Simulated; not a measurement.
Relaxation of CH6B2ClFSi (12 atoms, charge 0, multiplicity 1), to a largest force component of 0.015 eV/Å in at most 40 steps.

Computed with RKS PBE-D4/STO-3G.

```xyz
12
Properties=species:S:1:pos:R:3:forces:R:3
C 0.565 -1.724 0.170 -1.35 3.11 -0.78
B 0.130 -0.748 -1.072 0.99 -1.50 -0.08
Cl 0.172 -1.417 -2.801 -0.06 0.26 1.16
B -0.256 0.846 -0.841 -1.88 2.89 -3.79
F -0.669 1.649 -1.994 1.40 -2.45 3.47
Si -0.424 1.617 0.945 -0.78 0.90 0.31
H -0.326 -1.766 0.847 0.41 -0.33 -0.14
H 0.835 -2.672 -0.214 0.64 -1.99 -0.11
H 1.379 -1.223 0.749 -0.17 -0.42 -0.24
H -1.435 0.822 1.685 0.47 0.34 -0.18
H -0.910 3.031 0.873 0.36 -0.84 0.24
H 0.845 1.564 1.657 -0.05 0.03 0.13
```

Where does it end, and by what steps?

It converged. Limits of this set-up: minimal basis. After 16 steps the energy has fallen by 0.782 eV; Cl3 moved furthest, 1.83 Å.

```csv
step,energy less start (eV),largest force component (eV/Å),accepted
0,0.0000,3.787,yes
1,-0.3396,2.901,yes
2,-0.5657,1.393,yes
3,-0.6403,0.202,yes
4,-0.6625,0.124,yes
5,-0.6804,0.383,yes
6,-0.6927,0.618,yes
7,-0.7140,0.487,yes
8,-0.7310,0.525,yes
9,-0.7523,0.537,yes
10,-0.7607,0.439,yes
11,-0.7765,0.121,yes
12,-0.7792,0.066,yes
13,-0.7808,0.042,yes
14,-0.7813,0.061,yes
15,-0.7815,0.032,yes
16,-0.7816,0.013,yes
```

```xyz
12
Properties=species:S:1:pos:R:3
C 0.873 -1.802 -0.063
B 0.017 -0.750 -0.873
Cl -1.378 -1.393 -1.829
B 0.140 0.915 -0.757
F 0.787 1.688 -1.623
Si -0.768 1.730 0.836
H 0.353 -2.024 0.894
H 0.977 -2.766 -0.595
H 1.879 -1.426 0.198
H -1.882 0.913 1.292
H -1.269 3.074 0.579
H 0.177 1.820 1.943
```

Run time: 57 s on 1 CPU thread of a shared host.
